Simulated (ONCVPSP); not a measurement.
**Pseudopotentials across the periodic table**

Generated with ld1.x 7.5 (TM, RRKJ, ultrasoft, PAW), atompaw 4.2 or ONCVPSP 4.0.1. The cutoff is in Ry: for ld1.x and atompaw files where the sum of valence levels is converged to 10 mRy in a Bessel basis, for ONCV files where the hardest occupied wave has 1 mHa per electron of residual kinetic energy. The error is the largest all-electron minus pseudo excitation energy over each file’s own four to seven test configurations (ionisations up to +4, promotions, holes and added fractions of an electron), all of which were solved. The labels leave out finer settings (local radius, basis sizes, second energies), which also bear on the numbers. Spin-polarised tests are not counted. The rows are a selection from randomly drawn settings: files with unsolved tests, undetermined cutoffs or missed reference levels are left out.

A true bound ghost makes a file unfit for plane-wave use even where its test errors are small: the radial tests pick states by their node count and pass the ghost by.

```csv
element,potential,cutoff (Ry),largest error (meV),bound ghosts
S,"ONCV, PBE, scalar-relativistic, rc 0.85/0.65 (sp), local smoothed, core correction yes, reference 2s2 2p6 3s2 3p4, qcut 11.6/19.9, projectors 2/2",341,+23,none
Mn,"ONCV, LDA (Perdew-Wang 92), scalar-relativistic, rc 1.45/1.55/1.85/2.00 (spdf), local smoothed, core correction no, reference 3s2 3p6 3d5 4s1.5 4p0.5, qcut 11/10.1/9.6/4.8, projectors 2/3/1/1",69,-365,none
Se,"ONCV, LDA (Perdew-Zunger), non-relativistic, rc 1.55/1.40/1.30 (spd), local d, core correction yes, reference 4s1.75 4p4.25, qcut 3.5/5.6/6.8, projectors 2/2/0",111,-36,s
Zr,"ONCV, PBE, scalar-relativistic, rc 3.45/2.40/2.00 (spd), local smoothed, core correction yes, reference 4p6 4d2 5s1.75 5p0.25, qcut 1.7/7/4.6, projectors 1/2/2",39,-24,s
Rh,"ONCV, PBEsol, fully relativistic, rc 1.60/1.65/1.40 (spd), local smoothed, core correction yes, reference 4s2 4p6 4d7.5, qcut 5.6/8.4/7.8, projectors 3/3/3",54,-395,none
Ce,"ONCV, PBEsol, scalar-relativistic, rc 2.20/2.05/3.90/0.95 (spdf), local smoothed, core correction yes, reference 4f1 5s2 5p6 5d1.5 6s1.5, qcut 6.4/3.9/3.6/16.2, projectors 2/2/2/2",232,-19,"s, p, d"
At,"ONCV, PBE, scalar-relativistic, rc 1.20/1.65/1.65 (spd), local smoothed, core correction yes, reference 5s2 5p6 5d10 6s2 6p4, qcut 9.1/7.2/7.9, projectors 2/2/3",124,-26,none
```

Q: Fill in the row for N: ONCV, LDA (Perdew-Zunger), scalar-relativistic, rc 1.05/2.35 (sp), local smoothed, core correction yes, reference 2s1 2p4, qcut 7.8/7.4, projectors 1/1.

A: cutoff 51 Ry, largest error +841 meV, bound ghosts: none.

Q: Fill in the row for Xe: ONCV, PBE, fully relativistic, rc 1.40/2.00/1.80 (spd), local smoothed, core correction yes, reference 5s2 5p6, qcut 4.5/3.5/5.1, projectors 3/3/2.

A: cutoff 115 Ry, largest error -23 meV, bound ghosts: s, d5/2, d3/2.

Timing: 9 timed runs behind this took 1.8 to 12 s of wall time each (median 5.8 s), on one thread (processor not recorded).
